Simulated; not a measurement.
The numbers below are computed, except where a source is named.
Pa V, 87 electrons, occupied as [Rn] 5f0.75 7p0.25 (fractional occupations, a model configuration).

Level of theory: scalar-relativistic Kohn-Sham, PBE, spin-unpolarised, spherical densities, point nucleus (a radial shooting solver on a logarithmic mesh with Libxc functionals).

Energy parts (hartree):
total: -27203.2966
kinetic: 31891.1655
electron-nucleus: -68648.7613
Hartree: 10015.6498
exchange-correlation: -461.3505

Orbitals (lengths in bohr, moments of r in powers of bohr):
| orbital | occ. | eigenvalue (hartree) | <1/r> |
|---|---|---|---|
| 1s | 2 | -4156.161 | 120.7 |
| 2s | 2 | -775.0425 | 28.41 |
| 2p | 6 | -646.0947 | 23.82 |
| 3s | 2 | -196.0472 | 10.48 |
| 3p | 6 | -160.1696 | 9.181 |
| 3d | 10 | -128.6270 | 8.530 |
| 4s | 2 | -50.69466 | 4.565 |
| 4p | 6 | -38.97543 | 4.023 |
| 4d | 10 | -27.03545 | 3.634 |
| 4f | 14 | -14.31610 | 3.287 |
| 5s | 2 | -12.31198 | 2.048 |
| 5p | 6 | -8.71318 | 1.769 |
| 5d | 10 | -4.88276 | 1.465 |
| 5f | 0.75 | -1.45805 | 0.9518 |
| 6s | 2 | -3.04968 | 0.8948 |
| 6p | 6 | -2.13199 | 0.7357 |
| 6d | 0 | -1.21700 | 0.5373 |
| 6f | 0 | -0.58811 | 0.3124 |
| 7s | 0 | -1.12500 | 0.4152 |
| 7p | 0.25 | -0.87317 | 0.3457 |

The highest occupied level is 7p at -23.760 eV. The configuration is held as typed, so some empty levels lie below it. The density falls to 0.001 e/bohr^3 at r = 3.70 bohr.

The calculation behind this took 0.27 s of wall time on one thread (processor not recorded).
